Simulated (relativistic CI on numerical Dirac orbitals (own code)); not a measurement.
# Inner-shell lines of Fm70+

Computed by Dirac-Coulomb-Breit CI, orbitals from a KLI potential per configuration, a model potential for QED, valence Slater integrals scaled by 0.9 (own radial code, finite nucleus).

Configuration list (outside the closed core [Ar]): 3d10.4s2, 3d9.4s2.4p, 3d9.4s2.4f, 3d9.4s2.5p, 3d9.4s.4p2, 3d10.4s.4p, 3d9.4s.4p.4f. Levels of other configurations are missing.

The table holds the strongest lines. The upper levels have an inner-shell vacancy. Auger decay, open to those above the ionisation limit, is not computed, and radiative decays to configurations outside the model are missing too. Absolute energies can be off by a few tenths of a per cent, and at this charge the scaling can make term splittings too narrow, so close lines can change order. LS names give the leading component, which can be well under half, for lower levels too. Brackets number the levels in order of energy.

| λ (Å) | Upper | Lower | A (s⁻¹) | gA (s⁻¹) |
| --- | --- | --- | --- | --- |
| 2.75081 | 3d9.4s.4p.4f 3D_1 [118] | 3d10.4s.4p 3P°_0 [2] | 1.13e+15 | 3.38e+15 |
| 2.7507 | 3d9.4s.4p.4f 3D_1 [120] | 3d10.4s.4p 3P°_1 [3] | 1.14e+15 | 3.41e+15 |
| 2.75067 | 3d9.4s.4p.4f 3D_2 [121] | 3d10.4s.4p 3P°_1 [3] | 1.13e+15 | 5.66e+15 |
| 2.74953 | 3d9.4s.4p.4f 3D_3 [249] | 3d10.4s.4p 3P°_2 [4] | 6.86e+14 | 4.80e+15 |
| 2.74948 | 3d9.4s2.4f 1P°_1 [69] | 3d10.4s2 1S_0 [1] | 1.15e+15 | 3.44e+15 |
| 2.74945 | 3d9.4s.4p.4f 3P_2 [250] | 3d10.4s.4p 3P°_2 [4] | 9.22e+14 | 4.61e+15 |
| 2.74895 | 3d9.4s.4p.4f 1D_2 [255] | 3d10.4s.4p 1P°_1 [5] | 1.12e+15 | 5.62e+15 |
| 2.74889 | 3d9.4s.4p.4f 1P_1 [256] | 3d10.4s.4p 1P°_1 [5] | 1.16e+15 | 3.47e+15 |
| 2.74841 | 3d9.4s.4p.4f 3D_3 [251] | 3d10.4s.4p 3P°_2 [4] | 4.39e+14 | 3.08e+15 |
| 2.74711 | 3d9.4s.4p.4f 3P_1 [254] | 3d10.4s.4p 3P°_2 [4] | 1.11e+15 | 3.34e+15 |
| 2.61326 | 3d9.4s.4p.4f 3D_2 [157] | 3d10.4s.4p 3P°_1 [3] | 8.72e+14 | 4.36e+15 |
| 2.61207 | 3d9.4s.4p.4f 3D_1 [153] | 3d10.4s.4p 3P°_0 [2] | 1.33e+15 | 4.00e+15 |
| 2.6112 | 3d9.4s.4p.4f 3P_2 [281] | 3d10.4s.4p 3P°_2 [4] | 8.13e+14 | 4.06e+15 |
| 2.60955 | 3d9.4s2.4f 1P°_1 [126] | 3d10.4s2 1S_0 [1] | 1.45e+15 | 4.36e+15 |
| 2.60944 | 3d9.4s.4p.4f 3D_2 [162] | 3d10.4s.4p 3P°_1 [3] | 5.38e+14 | 2.69e+15 |
| 2.60936 | 3d9.4s.4p.4f 3P_1 [163] | 3d10.4s.4p 3P°_1 [3] | 9.30e+14 | 2.79e+15 |
| 2.60929 | 3d9.4s.4p.4f 3S_1 [284] | 3d10.4s.4p 3P°_2 [4] | 1.31e+15 | 3.93e+15 |
| 2.60899 | 3d9.4s.4p.4f 3P_2 [285] | 3d10.4s.4p 3P°_2 [4] | 5.32e+14 | 2.66e+15 |
| 2.60824 | 3d9.4s.4p.4f 1D_2 [311] | 3d10.4s.4p 1P°_1 [5] | 1.19e+15 | 5.97e+15 |
| 2.6065 | 3d9.4s.4p.4f 3D_3 [294] | 3d10.4s.4p 3P°_2 [4] | 8.58e+14 | 6.00e+15 |

Run time: the run behind this took 1.4 s on one thread (processor not recorded).
